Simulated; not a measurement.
Q: Neutral dubnium, 105 electrons, occupied as [Rn] 5f14 6d3 7s2. All-electron calculation, scalar-relativistic Kohn-Sham, LDA (Slater exchange, VWN5 correlation), spin-polarised, spherical densities, finite nucleus; open shells are filled with parallel spins first (spin-orbit coupling, left out, can overturn this in heavy ions); Fermi nuclear charge, rms radius 5.96 fm (estimated from 0.836 A^(1/3) + 0.57 fm); hard spherical wall at 5 bohr. Program: a radial shooting solver on a logarithmic mesh with Libxc functionals. Some entries of the table are withheld. Estimate them.

orbital  occ.  eigenvalue (eV)  <r> (bohr)  <1/r> (bohr^-1)
1s down     1        -161508.9     0.01106            159.5
1s up       1        -161508.9     0.01106            159.5
2s up       1        -31873.01     0.04638            37.70
2s down     1        -31872.96     0.04638            37.70
2p up       3        -24993.74     0.04521            28.72
2p down     3        -24993.69     0.04521            28.72
3s up       1        -8374.198      0.1203            13.65
3s down     1        -8374.181      0.1203            13.65
3p up       3        -6518.635      0.1279            11.19
3p down     3        -6518.617      0.1279            11.19
3d up       5        -5229.530      0.1173            10.19
3d down     5        -5229.498      0.1173            10.19
4s up       1        -2292.269      0.2574            5.988
4s down     1        -2292.230      0.2574            5.988
4p up       3        -1689.774      0.2837            5.036
4p down     3        -1689.735      0.2837            5.036
4d up       5        -1198.825      0.2929            4.530
4d down     5        -1198.781      0.2929            4.530
4f up       7        -718.3449      0.2806            4.186
4f down     7        -718.3047      0.2806            4.186
5s up       1        -546.8545      0.5151            2.809
5s down     1        -546.7708      0.5151            2.809
5p up       3        -349.7877      0.5892            2.349
5p down     3        -349.7116      0.5892            2.349
5d up       5        -177.0626      0.6747            1.984
5d down     5        -176.9742      0.6745            1.985
6s up       1         -80.2913       1.113            1.205
6s down     1         -79.7442       1.109            1.210
6p up       3         -33.7893       1.426           0.9110
6p down     3         -32.7426       1.417           0.9182
5f up       7         -19.6606      0.9050            1.459
5f down     7         -19.3562      0.8991            1.466
7s up       1          -3.4438       2.695           0.4552
7s down     1          -2.0517       2.717           0.4499
6d up       3          -0.2001         (1)           0.5544
6d down     0           1.2801         (2)           0.5537
7p up       0           5.6318       3.036           0.4085
7p down     0           6.7211       3.059           0.4030
6f up       0              (3)         (4)           0.3682
6f down     0              (5)         (6)           0.3620
7d up       0          19.9686       2.982           0.4674
7d down     0          20.8724       2.978           0.4697

A: 
(1) 6d up <r> (bohr): 2.240
(2) 6d down <r> (bohr): 2.250
(3) 6f up eigenvalue (eV): 17.0754
(4) 6f up <r> (bohr): 3.141
(5) 6f down eigenvalue (eV): 18.2060
(6) 6f down <r> (bohr): 3.169

The run behind this took 0.38 s of wall time on one thread (processor not recorded).
